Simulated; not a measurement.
Spin states of [disilazane]+, started from a rough parent molecule geometry. Each multiplicity (2, 4) was relaxed separately from this start (or a copy with other small noise):

```xyz
10

Si     1.4448    -0.2459     0.3949
N      0.0946    -0.1027    -0.5838
Si    -1.5077     0.3835    -0.1025
H      2.5829    -0.4416    -0.5972
H      1.6231     0.9461     1.1701
H      1.4741    -1.4747     1.2935
H      0.1080    -0.5969    -1.4759
H     -2.2058    -0.6486     0.6378
H     -2.2566     0.6200    -1.4044
H     -1.3574     1.5608     0.6676
```

Charge 1. Energies are electronic, without zero-point terms. Only these multiplicities were tried. The multiplicity alone is fixed; the spatial state is the one that the search reached.

Results with PBE0/def2-TZVP (unrestricted):

```json
[
 {"state": "doublet", "ΔE (kcal/mol)": "0.0", "<S²>": "0.76", "point group": "C2", "bonding": "same bonds", "Hessian": "minimum"},
 {"state": "quartet", "ΔE (kcal/mol)": "93.2", "<S²>": "3.76", "point group": "Cs", "bonding": "complex of H6NSi2 + H (closest contact Si···H 2.5 Å, total charge +1)", "Hessian": "minimum of the loosely bound pieces"}
]
```

- doublet: Bond lengths (Å): Si1–N2 1.815, Si1–H4 1.477, Si1–H5 1.473, Si1–H6 1.488, N2–Si3 1.815, N2–H7 1.023, Si3–H8 1.477, Si3–H9 1.488 (the first ones only); angles (°): N2–Si1–H4 105.1, N2–Si1–H5 105.3, N2–Si1–H6 100.5, H4–Si1–H5 116.6, H4–Si1–H6 113.1, H5–Si1–H6 114.1, Si1–N2–Si3 129.7, Si1–N2–H7 115.2 (the first ones only).
- quartet: Distances (Å): Si1–N2 1.835, Si1–H4 1.491, Si1–H6 1.491, N2–Si3 1.816, N2–H7 1.025, Si3–H8 1.482, Si3–H9 1.482, Si3–H10 1.472; angles (°): N2–Si1–H4 100.7, N2–Si1–H6 100.7, H4–Si1–H6 115.5, Si1–N2–Si3 130.2, Si1–N2–H7 115.2, Si3–N2–H7 114.6, N2–Si3–H8 102.8, N2–Si3–H9 102.7 (the first ones only); closest contact between the pieces: Si1···H5 2.46.

quartet: Which piece holds the charge and spin is not read from the run.
quartet: Distances between the pieces and their soft modes are only loosely converged.
